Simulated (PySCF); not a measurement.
FrSi: energy against distance

Set-up: PySCF, spin-free X2C with a Gaussian nucleus, basis sets Fr cc-pVTZ-X2C, Si cc-pVTZ-DK. Energies in eV from Fr + Si in their ground configurations at the same level. State: quartet, unpaired electrons σ ↑, π ↑↑.

All columns are PW91. A positive dipole means Fr(−)Si(+).

```tsv
R (Å)	E (eV)	μ (D)	Mulliken charge on Fr (basis-dependent)	HOMO (eV)	LUMO (eV)	Mayer bond order	⟨S²⟩
2.869	-1.365	-6.75	0.38	-3.20	-1.96	1.13	3.75
3.002	-1.551	-7.36	0.43	-3.25	-2.01	1.06	3.75
3.136	-1.652	-7.92	0.46	-3.23	-2.06	1.00	3.75
3.236	-1.687	-8.32	0.47	-3.15	-2.10	0.96	3.75
3.336	-1.696	-8.69	0.48	-3.08	-2.13	0.94	3.75
3.436	-1.684	-9.04	0.48	-3.02	-2.17	0.92	3.75
3.570	-1.646	-9.47	0.48	-2.94	-2.21	0.91	3.75
3.736	-1.573	-9.95	0.47	-2.86	-2.26	0.89	3.75
3.937	-1.465	-10.44	0.46	-2.79	-2.32	0.87	3.75
4.203	-1.310	-10.95	0.45	-2.71	-2.39	0.83	3.75
```

A fit through these points gives, at Re = 3.324 Å, μ = -8.65 D and dμ/dR = -3.62 D/Å; the reduced mass is 24.86 u.

Problem. How strong is the fundamental in the double-harmonic approximation, I = 42.26·(dμ/dR)²/μred km/mol?

Solution. I = 42.26·(-3.62)²/24.86 = 22.3 km/mol at PW91.

Spin–orbit coupling is left out, which matters for elements this heavy, above all for dissociation energies. The state was picked by a PBE0 search and need not be the measured ground state.
